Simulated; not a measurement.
Species: Rg83+. Configuration: [Ar] 3d10 (not the ground configuration). Calculated with a radial shooting solver on a logarithmic mesh with Libxc functionals: scalar-relativistic Kohn-Sham, BLYP, spin-polarised, spherical densities, point nucleus.

Local quantities along the radius. ELF = 1/(1 + alpha^2) is the electron localisation function; alpha = (tau - tau_W)/tau_unif compares the Pauli kinetic energy density with that of the uniform gas (summed over spins). tau is taken from the large components.

```
   r/bohr * ELF (the largest magnitude, 1, reaches the edge; | marks zero)
0.0009576 |                                                      *
 0.001063 |                                                      *
 0.001179 |                                                      *
 0.001319 |                                                      *
 0.001463 |                                                      *
 0.001624 |                                                      *
 0.001816 |                                                      *
 0.002015 |                                                      *
 0.002236 |                                                      *
 0.002501 |                                                      *
 0.002775 |                                                      *
 0.003104 |                                                      *
 0.003444 |                                                      *
 0.003821 |                                                      *
 0.004274 |                                                     *
 0.004743 |                                                     *
 0.005263 |                                                    *
 0.005886 |                                                   *
 0.006531 |                                                 *
 0.007247 |                                              *
 0.008106 |                                         *
 0.008995 |                                   *
  0.01006 |                            *
  0.01116 |                      *
  0.01239 |                   *
  0.01385 |                 *
  0.01537 |                  *
  0.01706 |                    *
  0.01908 |                         *
  0.02117 |                               *
  0.02368 |                                    *
  0.02628 |                                       *
  0.02916 |                                         *
  0.03261 |                                         *
  0.03618 |                                       *
  0.04015 |                                    *
  0.04491 |                             *
  0.04983 |                       *
  0.05529 |                  *
  0.06185 |                  *
  0.06862 |                     *
  0.07676 |                           *
  0.08517 |                                  *
   0.0945 |                                       *
   0.1057 |                                          *
   0.1173 |                                           *
   0.1301 |                                          *
   0.1456 |                                       *
   0.1615 |                                   *
   0.1792 |                           *
   0.2005 |                *
   0.2224 |       *
   0.2488 |  *
   0.2761 |*
   0.3063 *
   0.3426 *
   0.3802 *
```

On this mesh the ELF has minima near r = 0.014, 0.062 bohr, which separate the shells, and maxima near 0.033 (0.76), 0.12 (0.79).

Self-consistent cycle (total energy in hartree, residual of the potential): 1: -38437.86642, 2e+02; 2: -38507.80532, 2e+02; 3: -38553.17817, 2e+00; 4: -38553.72233, 1e+00; 5: -38553.58542, 3e-02; 6: -38553.58433, 1e-04; 7: -38553.58435, 1e-04; 8: -38553.58435, 5e-05; 9: -38553.58435, 2e-05; 10: -38553.58435, 1e-05; 11: -38553.58435, 6e-06; 12: -38553.58435, 1e-08.

Timing: the calculation behind this took 0.15 s of wall time on one thread of Arm Neoverse V2. The host was shared with other jobs, which can slow a run.
